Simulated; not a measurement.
All-electron atom: the dysprosium ion Dy4+ in [Kr] 4d10 4f8 5s2 5p4 6p2 (not the ground configuration). All-electron calculation, scalar-relativistic Kohn-Sham, BP86, spin-polarised, spherical densities, finite nucleus; open shells are filled with parallel spins first (spin-orbit coupling, left out, can overturn this in heavy ions); Fermi nuclear charge, rms radius 5.2218 fm. Program: a radial shooting solver on a logarithmic mesh with Libxc functionals.

Local quantities along the radius. ELF = 1/(1 + alpha^2) is the electron localisation function; alpha = (tau - tau_W)/tau_unif compares the Pauli kinetic energy density with that of the uniform gas (summed over spins). tau is taken from the large components.

```
   r/bohr * ELF (the largest magnitude, 0.999, reaches the edge; | marks zero)
0.0008861 |                                                      *
 0.001191 |                                                      *
 0.001602 |                                                      *
 0.002154 |                                                      *
 0.002919 |                                                      *
 0.003924 |                                                      *
 0.005276 |                                                      *
  0.00715 |                                                      *
 0.009613 |                                                     *
  0.01292 |                                                   *
  0.01738 |                                           *
  0.02355 |                         *
  0.03166 |                 *
  0.04257 |                          *
  0.05723 |                                       *
  0.07757 |                                    *
   0.1043 |                    *
   0.1402 |                       *
   0.1885 |                                       *
   0.2555 |                               *
   0.3435 |            *
   0.4618 |                                  *
   0.6259 |                                    *
   0.8415 |                     *
    1.131 |                       *
    1.521 |                           *
    2.061 |   *
    2.771 |                      *
    3.726 |                                  *
     5.01 |         *
    6.789 *
```

On this mesh the ELF has minima near r = 0.032, 0.12, 0.34, 0.97, 2.1 bohr, which separate the shells, and maxima near 0.067 (0.74), 0.22 (0.73), 0.54 (0.73), 1.3 (0.55), 3.2 (0.65).

The calculation behind this took 0.25 s on one thread of Arm Neoverse V2. The host was shared, so the time is rough.
